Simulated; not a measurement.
Cl2+, configuration [Ne] 3s2 3p(up 3, down 0) (the NIST ground configuration).

All-electron calculation, scalar-relativistic Kohn-Sham, PBE, spin-polarised, spherical densities, finite nucleus; Fermi nuclear charge, rms radius 3.3654 fm. Program: a radial shooting solver on a logarithmic mesh with Libxc functionals.

Energy parts (eV):
part                      energy
total                 -12519.770
kinetic                12578.125
electron-nucleus      -29467.492
Hartree                 5115.306
exchange-correlation    -745.709

Orbitals (lengths in bohr, moments of r in powers of bohr; r(max) is where P^2 peaks):
orbital	occ.	eigenvalue (eV)	r(max)	<r^2>
1s up	1	-2779.832	0.05947	0.01114
1s down	1	-2779.237	0.05946	0.01113
2s up	1	-280.4689	0.3615	0.2342
2s down	1	-279.9036	0.3617	0.2338
2p up	3	-219.5984	0.3013	0.2058
2p down	3	-218.8053	0.3017	0.2054
3s up	1	-46.4047	1.249	2.367
3s down	1	-42.3025	1.244	2.416
3p up	3	-33.0893	1.347	2.935
3p down	0	-29.1715	1.348	3.092

The highest occupied level is 3p up at -33.089 eV. The spin density at the nucleus is -0.3545 e/bohr^3 (1s -0.4508, 2s 0.1908, 3s -0.0945). Summed over all electrons, <r^2> = 15.31 bohr^2, which gives a Langevin (diamagnetic) susceptibility term of -12.1 x 10^-6 cm^3/mol. Spin moment in Bohr magnetons: 3.

Cost: the calculation behind this took 0.16 s on one thread (processor not recorded).
